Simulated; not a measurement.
All-electron atom: Rg I in [Rn] 5f14 6d10 7d1 (a chosen configuration; the ground configuration is not known).

All-electron calculation, non-relativistic Kohn-Sham, TPSS, spin-unpolarised, spherical densities, point nucleus; meta-GGA in the generalised Kohn-Sham scheme; relativity is left out, which matters for an element this heavy. Program: a radial shooting solver on a logarithmic mesh with Libxc functionals.

Energy parts (hartree):
| part | energy |
|---|---|
| total | -40080.3915 |
| kinetic | 40073.7768 |
| electron-nucleus | -95013.3639 |
| Hartree | 15450.2792 |
| exchange-correlation | -591.0837 |

Orbitals (lengths in bohr, moments of r in powers of bohr):
| orbital | occ. | eigenvalue (hartree) | <r^4> | <r> | <1/r> |
|---|---|---|---|---|---|
| 1s | 2 | -5454.164 | 1.535e-07 | 0.01360 | 110.5 |
| 2s | 2 | -982.7528 | 0.00002332 | 0.05655 | 26.40 |
| 2p | 6 | -956.4871 | 0.00001431 | 0.04759 | 26.45 |
| 3s | 2 | -263.8991 | 0.0007079 | 0.1388 | 10.57 |
| 3p | 6 | -250.5445 | 0.0006030 | 0.1311 | 10.54 |
| 3d | 10 | -225.6646 | 0.0003703 | 0.1127 | 10.52 |
| 4s | 2 | -74.00160 | 0.01194 | 0.2866 | 4.971 |
| 4p | 6 | -67.42995 | 0.01183 | 0.2836 | 4.904 |
| 4d | 10 | -55.10568 | 0.01120 | 0.2748 | 4.779 |
| 4f | 14 | -37.76170 | 0.009052 | 0.2534 | 4.601 |
| 5s | 2 | -17.87583 | 0.1710 | 0.5619 | 2.444 |
| 5p | 6 | -15.01159 | 0.1925 | 0.5755 | 2.362 |
| 5d | 10 | -9.81807 | 0.2544 | 0.6081 | 2.187 |
| 5f | 14 | -3.20399 | 0.5293 | 0.6984 | 1.848 |
| 6s | 2 | -2.79857 | 3.600 | 1.196 | 1.089 |
| 6p | 6 | -1.87754 | 5.325 | 1.304 | 0.9918 |
| 6d | 10 | -0.47383 | 21.90 | 1.745 | 0.7389 |
| 7d | 1 | -0.02602 | 24590 | 10.70 | 0.1080 |

The highest occupied level is 7d at -0.708 eV. The electron density at the nucleus is 9.934e+05 e/bohr^3.

Run time: the run behind this took 0.24 s of wall time on one thread (processor not recorded).
